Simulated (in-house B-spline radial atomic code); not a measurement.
Successive ionisation energies of meitnerium; each step leads to the configuration of the next row (after the last: [Ar] 3d2). NIST's values go from ground level to ground level; the uncertainty of those that are theory runs from under 0.1 % in few-electron ions to several per cent in heavy many-electron ones. Computed with an all-electron radial atomic-structure program (B-spline basis): non-relativistic Hartree-Fock, average of the configuration, point nuclei.

This level leaves out relativity, spin-orbit splitting included, which matters for heavy ions.

```csv
ion,configuration,ionisation energy (eV),tabulated value (eV),tabulated kind,computed minus tabulated (eV),highest orbital,largest mean radius (bohr)
Mt76+,[Ar] 3d10 4s2 4p3,5933.6,6130,tabulated theory,-196,4p,0.26162
Mt77+,[Ar] 3d10 4s2 4p2,6024.2,7030,tabulated theory,-1006,4p,0.26095
Mt78+,[Ar] 3d10 4s2 4p1,6115.3,7150,tabulated theory,-1035,4p,0.26028
Mt79+,[Ar] 3d10 4s2,6337.1,7430,tabulated theory,-1093,4s,0.25962
Mt80+,[Ar] 3d10 4s1,6430.7,7550,tabulated theory,-1119,4s,0.2588
Mt81+,[Ar] 3d10,11489.9,11460,tabulated theory,30,3d,0.13758
Mt82+,[Ar] 3d9,11697.6,11660,tabulated theory,38,3d,0.13713
Mt83+,[Ar] 3d8,11906.7,11870,tabulated theory,37,3d,0.13668
Mt84+,[Ar] 3d7,12117.4,12100,tabulated theory,17,3d,0.13623
Mt85+,[Ar] 3d6,12329.4,12320,tabulated theory,9,3d,0.13578
Mt86+,[Ar] 3d5,12543.0,12530,tabulated theory,13,3d,0.13534
Mt87+,[Ar] 3d4,12757.9,13200,tabulated theory,-442,3d,0.1349
Mt88+,[Ar] 3d3,12974.4,13400,tabulated theory,-426,3d,0.13446
```

(1) Where is the largest jump?

Results:

(1) From Mt80+ to Mt81+, by a factor of 1.79 (6430.7 to 11490 eV); the highest orbital goes from 4s to 3d.

Timing: 14 timed runs behind this took 0.03 to 0.1 s of wall time each (median 0.05 s), on one thread (processor not recorded).
